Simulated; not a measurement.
Md37+, configuration [Kr] 4d10 4f14 5s2 5p1 5f1 (not the ground configuration).

All-electron calculation, Dirac Kohn-Sham, PBE, spin-unpolarised, spherical densities, finite nucleus; open shells fill j = l - 1/2 first; Fermi nuclear charge, rms radius 5.89 fm (estimated from 0.836 A^(1/3) + 0.57 fm). Program: a radial shooting solver on a logarithmic mesh with Libxc functionals.

Energy parts (hartree):
part                       energy
total                 -35130.9612
kinetic                45719.9369
electron-nucleus      -90138.0786
Hartree                 9808.1946
exchange-correlation    -521.0141

Orbitals (lengths in bohr, moments of r in powers of bohr):
| orbital | occ. | eigenvalue (hartree) | <1/r> | <r> | <r^4> |
|---|---|---|---|---|---|
| 1s1/2 | 2 | -5403.302 | 146.4 | 0.01181 | 1.173e-07 |
| 2s1/2 | 2 | -1083.809 | 37.91 | 0.04864 | 0.00001508 |
| 2p1/2 | 2 | -1051.885 | 38.00 | 0.03875 | 8.309e-06 |
| 2p3/2 | 4 | -825.3867 | 25.43 | 0.05028 | 0.00001876 |
| 3s1/2 | 2 | -314.3011 | 13.64 | 0.1271 | 0.0005325 |
| 3p1/2 | 2 | -299.3358 | 13.58 | 0.1186 | 0.0004411 |
| 3p3/2 | 4 | -245.6794 | 10.23 | 0.1391 | 0.0007939 |
| 3d3/2 | 4 | -222.1941 | 10.14 | 0.1192 | 0.0004882 |
| 3d5/2 | 6 | -211.9366 | 9.535 | 0.1251 | 0.0005732 |
| 4s1/2 | 2 | -115.3614 | 5.906 | 0.2721 | 0.009974 |
| 4p1/2 | 2 | -108.3288 | 5.809 | 0.2684 | 0.009814 |
| 4p3/2 | 4 | -93.34362 | 4.671 | 0.3056 | 0.01614 |
| 4d3/2 | 4 | -82.26117 | 4.511 | 0.2975 | 0.01559 |
| 4d5/2 | 6 | -79.56673 | 4.302 | 0.3078 | 0.01768 |
| 4f5/2 | 6 | -65.04899 | 4.087 | 0.2866 | 0.01486 |
| 4f7/2 | 8 | -64.27272 | 4.009 | 0.2914 | 0.01572 |
| 5s1/2 | 2 | -56.13393 | 2.932 | 0.5154 | 0.1188 |
| 5p1/2 | 1 | -52.99027 | 2.854 | 0.5221 | 0.1272 |
| 5p3/2 | 0 | -47.97160 | 2.448 | 0.5760 | 0.1866 |
| 5f5/2 | 1 | -36.17057 | 2.085 | 0.6225 | 0.2753 |
| 5f7/2 | 0 | -35.91390 | 2.060 | 0.6281 | 0.2847 |

The highest occupied level is 5f5/2 at -984.25 eV. The configuration is held as typed, so some empty levels lie below it. The electron density at the nucleus is 1.329e+07 e/bohr^3. The density falls to 0.001 e/bohr^3 at r = 1.32 bohr.

The calculation behind this took 0.14 s of wall time on one thread (processor not recorded).
